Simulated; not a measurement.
Species: Ds. Configuration: [Rn] 5f14 6d9 7s1 (a chosen configuration; the ground configuration is not known). All-electron calculation, scalar-relativistic Kohn-Sham, PBEsol, spin-unpolarised, spherical densities, point nucleus; hard spherical wall at 7 bohr. Program: a radial shooting solver on a logarithmic mesh with Libxc functionals.

Unscreened Slater integrals over Kohn-Sham orbitals (eV). Empty in this configuration: 7p.

integral     value
F0(6d,6d)   12.802
F2(6d,6d)   6.6152
F4(6d,6d)   4.3588
F0(6d,7s)   10.580
G2(6d,7s)   3.9321
F0(6d,6p)   15.177
F2(6d,6p)   7.1077
G1(6d,6p)   7.7705
G3(6d,6p)   4.8643
F0(6d,5f)   16.394
F2(6d,5f)   4.5719
F4(6d,5f)   2.2235
G1(6d,5f)   1.5559
G3(6d,5f)   1.3747
G5(6d,5f)   1.1019
F0(6d,7p)   7.9881
F2(6d,7p)   2.8272
G1(6d,7p)   1.7051
G3(6d,7p)   1.2395
F0(7s,7s)   9.4481
F0(7s,6p)   11.597
G1(7s,6p)   1.2641
F0(7s,5f)   12.119
G3(7s,5f)  0.46871
F0(7s,7p)   7.5951
G1(7s,7p)   3.9058
F0(6p,6p)   19.905
F2(6p,6p)   10.891
F0(6p,5f)   23.353
F2(6p,5f)   9.4611
G2(6p,5f)   4.6696
G4(6p,5f)   3.6970
F0(6p,7p)   8.3405
F2(6p,7p)   1.7188
G0(6p,7p)  0.25135
G2(6p,7p)  0.34453
F0(5f,5f)   32.660
F2(5f,5f)   16.616
F4(5f,5f)   11.064
F6(5f,5f)   8.2160
F0(5f,7p)   8.5461
F2(5f,7p)  0.96882
G2(5f,7p)  0.20549
G4(5f,7p)  0.18469
F0(7p,7p)   6.7260
F2(7p,7p)   3.8233

Derived for the open shells (J is the average intra-shell exchange parameter used in DFT+U). 6d: Racah B = F2/49 - 5 F4/441 = 0.08559 eV, C = 35 F4/441 = 0.3459 eV, C/B = 4.04, F4/F2 = 0.659, J = (F2 + F4)/14 = 0.7839 eV.

The calculation behind this took 0.29 s of wall time on one thread (processor not recorded).
